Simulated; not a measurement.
The numbers below are computed, except where a source is named.
The einsteinium ion Es19+, configuration [Hg] (the NIST ground configuration).

Level of theory: scalar-relativistic Kohn-Sham, PBEsol, spin-polarised, spherical densities, finite nucleus; Fermi nuclear charge, rms radius 5.85 fm (estimated from 0.836 A^(1/3) + 0.57 fm) (a radial shooting solver on a logarithmic mesh with Libxc functionals).

Energy parts (hartree):
part                       energy
total                 -33674.8159
kinetic                40943.4932
electron-nucleus      -85241.6378
Hartree                11138.6352
exchange-correlation    -515.3066

Orbitals (lengths in bohr, moments of r in powers of bohr):
[
 {"orbital": "1s", "occ.": "2", "eigenvalue (hartree)": "-5121.445", "<r>": "0.01220"},
 {"orbital": "2s", "occ.": "2", "eigenvalue (hartree)": "-998.0857", "<r>": "0.05116"},
 {"orbital": "2p", "occ.": "6", "eigenvalue (hartree)": "-809.1931", "<r>": "0.04873"},
 {"orbital": "3s", "occ.": "2", "eigenvalue (hartree)": "-269.2925", "<r>": "0.1322"},
 {"orbital": "3p", "occ.": "6", "eigenvalue (hartree)": "-217.7205", "<r>": "0.1382"},
 {"orbital": "3d", "occ.": "10", "eigenvalue (hartree)": "-177.8698", "<r>": "0.1262"},
 {"orbital": "4s", "occ.": "2", "eigenvalue (hartree)": "-82.54259", "<r>": "0.2838"},
 {"orbital": "4p", "occ.": "6", "eigenvalue (hartree)": "-65.70231", "<r>": "0.3087"},
 {"orbital": "4d", "occ.": "10", "eigenvalue (hartree)": "-50.50929", "<r>": "0.3187"},
 {"orbital": "4f", "occ.": "14", "eigenvalue (hartree)": "-35.09548", "<r>": "0.3079"},
 {"orbital": "5s", "occ.": "2", "eigenvalue (hartree)": "-30.07683", "<r>": "0.5681"},
 {"orbital": "5p", "occ.": "6", "eigenvalue (hartree)": "-24.48924", "<r>": "0.6343"},
 {"orbital": "5d", "occ.": "10", "eigenvalue (hartree)": "-19.01441", "<r>": "0.7058"},
 {"orbital": "6s", "occ.": "2", "eigenvalue (hartree)": "-14.50085", "<r>": "1.046"}
]

The highest occupied level is 6s at -394.59 eV. Summed over all electrons, <r^2> = 15.37 bohr^2, which gives a Langevin (diamagnetic) susceptibility term of -12.2 x 10^-6 cm^3/mol.

The run behind this took 0.28 s (wall time) on one thread (processor not recorded).
